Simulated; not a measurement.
Question: Ionisation of neutral einsteinium, [Rn] 5f11 7s2, to [Rn] 5f11 7s1 as the strength of local exchange is varied. Method: scalar-relativistic Kohn-Sham, Slater X-alpha exchange (alpha = 2/3 is LDA exchange), no correlation, spin-polarised, spherical densities, finite nucleus; open shells are filled with parallel spins first (spin-orbit coupling, left out, can overturn this in heavy ions); Fermi nuclear charge, rms radius 5.85 fm (estimated from 0.836 A^(1/3) + 0.57 fm); computed with a radial shooting solver on a logarithmic mesh with Libxc functionals.

alpha  E(Es) (hartree)  exchange (hartree)  IE (eV)  -e of the level emptied (eV)  <r> of it (bohr)
0.625      -33735.2925           -480.6900    5.382                    3.082 (7s)             4.048
0.667      -33767.9160           -513.5234    5.566                    3.270 (7s)             4.000
0.671      -33771.0248           -516.6539    5.583                    3.288 (7s)             3.996
0.822      -33888.6045           -635.2652    6.280                    4.013 (7s)             3.831
0.846      -33907.3327           -654.1957    6.395                    4.134 (7s)             3.807
0.942      -33982.3553           -730.1322    6.870                    4.637 (7s)             3.710
0.987      -34017.5824           -765.8455    7.099                    4.881 (7s)             3.667
x          -33823.1422           -569.1776    5.886                    3.601 (7s)             3.921

Which alpha was used in the last row?

Answer: alpha = 0.738. NIST Atomic Spectra Database: 6.368 eV (measured). The Delta-SCF value meets it near alpha = 0.84. Open shells are spherical and high-spin; term and fine-structure splittings are not resolved. Spin-orbit splitting is averaged out at the scalar-relativistic level.

Cost: 16 timed runs behind this took 0.42 to 0.46 s of wall time each (median 0.44 s), on one thread (processor not recorded).
